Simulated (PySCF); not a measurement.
**AtN⁻ at PBE0**

Level: PBE0. At def2-SVPD with ECP60, N def2-SVPD; scalar-relativistic core potentials (PySCF 2.14).

* state: ⁴Σ⁻ (quartet), unpaired electrons σ ↑, π ↑↑
* bond length: 3.046 Å
* harmonic wavenumber: 120 cm⁻¹
* force constant: 0.111 mdyn/Å
* rotational constant Be: 0.1384 cm⁻¹
* anharmonicity ωexe: 2.53 cm⁻¹
* vibration–rotation constant αe: 0.00309 cm⁻¹
* bond order (Mayer): 0.33
* dipole moment (positive dipole points towards N; it is taken about the centre of mass and depends on that origin): -1.01 D

Spin–orbit coupling is left out, which matters for elements this heavy, above all for dissociation energies. The state was picked by a PBE0 search and need not be the measured ground state.
